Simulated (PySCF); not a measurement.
**Substituent chemical shifts**

Parent skeleton `[CH3:1][CH:2]=[C:3]([SiH3:4])[CH2:5][F:6]`; one hydrogen on atom 2 is replaced by X. Hydrogens on one atom are averaged.

Theoretical values (PySCF 2.14.0 with density-fitted response routines): shielding tensors at PBE0/pcSseg-1 (GIAO), geometry from GFN2-xTB. In vacuum, one averaged value for each set of equivalent atoms, a single conformation, non-relativistic Hamiltonian.

Chemical shifts δ = σref − σ; 13C, 29Si, 1H vs TMS; CFCl3 for 19F, all at this level.

Parent (X = H): C1 19.1, C2 143.2, C3 143.5, Si4 -72.3, C5 88.7, F6 -258.9, H(C1) 1.72, H(Si4) 4.21, H(C5) 5.66 ppm. Effects are Δδ = δ(X) − δ(H), positive for deshielding.

Known members:
```csv
X,C1,C2,C3,Si4,C5,F6,H(C1),H(Si4),H(C5)
CHF2,+2.2,+6.8,+0.3,-15.5,-2.9,+22.2,+0.40,+0.10,-0.23
ethynyl,+3.5,-9.4,+10.1,-16.4,-0.7,+16.8,+0.19,+0.08,-0.23
CH2NH2,+0.7,+7.0,-1.5,-29.0,-0.5,+10.4,-0.02,+0.21,-0.12
iPr,+3.2,+35.3,-18.5,-1.2,-3.6,+27.7,+0.17,+0.10,-0.38
CH2OCH3,+0.9,+6.4,-2.8,-14.0,-0.8,+12.3,-0.04,-0.09,-0.17
```

Four more derivatives gave (Δδ, ppm):
```
compound    C1     C2     C3    Si4    C5     F6  H(C1)  H(Si4)  H(C5)
       1  +9.3  +16.8  -13.1  -16.3  -3.3  +24.9  +0.30   +0.04  -0.35
       2  +3.4  +10.3  -13.4  -21.8  -1.2  +19.5  +0.01   +0.00  -0.39
       3  -1.7   +7.7   -2.2  -20.7  -1.6  +18.3  +0.09   +0.13  -0.29
       4  +9.7   +4.5   -7.5  -12.1  +0.1   +3.4  +0.58   +0.10  -0.19
```

Their substituents are CH2F, CH2SiH3, Cl, nPr. Which is which?

Answers

1: X = nPr (CCC/C(C)=C(/[SiH3])CF); 2: X = CH2SiH3 (C/C(C[SiH3])=C(/[SiH3])CF); 3: X = CH2F (C/C(CF)=C(/[SiH3])CF); 4: X = Cl (C/C(Cl)=C(\[SiH3])CF).

Unscaled 19F shifts against computed CFCl3 carry errors that often reach 10 to 50 ppm.

Run times: 10 timed runs behind this (PBE0/pcSseg-1 NMR shielding; inputs of 15 to 24 atoms) took 15 s to 2 min of wall time each (median 61 s), on one thread of various Arm Neoverse processors. The hosts were shared with other jobs.
